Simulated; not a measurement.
Consider the formal exchange of groups at a Zr–Cl bond: `[Cl][Zr]([Cl])([Br])[Br]` + `BrC1CO1` → `[Cl][Zr]([Br])([Br])[Br]` + `ClC1CO1`.

Computed with an electronic-structure code on PBE0-D4/def2-TZVP structures; ΔE is electronic, products minus reactants. CBS: MP2 limit from def2 TZ/QZ plus the TZ coupled-cluster correction, frozen cores. DFT in def2-TZVPP. HSE06 is defined as in plane-wave codes. def2 core potentials past Kr. For Br, Zr outer-core shells are correlated without core-valence functions, which leaves a few kJ/mol of doubt a bond. Scalar relativity is left out up to krypton.

| species | HSE06-D4 energy (Eh) |
| --- | --- |
| `[Cl][Zr]([Cl])([Br])[Br]` | -6115.21399 |
| `BrC1CO1` | -2726.93998 |
| `[Cl][Zr]([Br])([Br])[Br]` | -8229.02007 |
| `ClC1CO1` | -613.13348 |

Problem. Work out ΔE.

Solution. ΔE = (-8229.02007) + (-613.13348) − (-6115.21399) − (-2726.93998) = 0.00042 Eh = +1.1 kJ/mol. CCSD(T)/CBS gives +0.6 kJ/mol.

Largest T1 diagnostic among the species: 0.014.

From BLYP to BHLYP (50 % exact exchange), in def2-TZVPP and without D4, ΔE moves by −4.9 kJ/mol. Leaving LDA and LC-ωPBE aside and taking each functional with its dispersion term where it has one, the values, not all of them listed here, spread over 7.3 kJ/mol, from PBE-QIDH to BLYP-D4.

Wall-clock times of runs on species here (5 to 7 atoms): BLYP-D4/def2-TZVPP single point (4 runs), 0.75 to 5.5 s each; PBE0-D4/def2-TZVP vibrational analysis (3 runs), 12 s to 1.9 min each. They ran on 2 to 8 threads of AMD EPYC 9B45 or Arm Neoverse V1 (where recorded). Some hosts were shared, so the times are rough. The program was a development build.
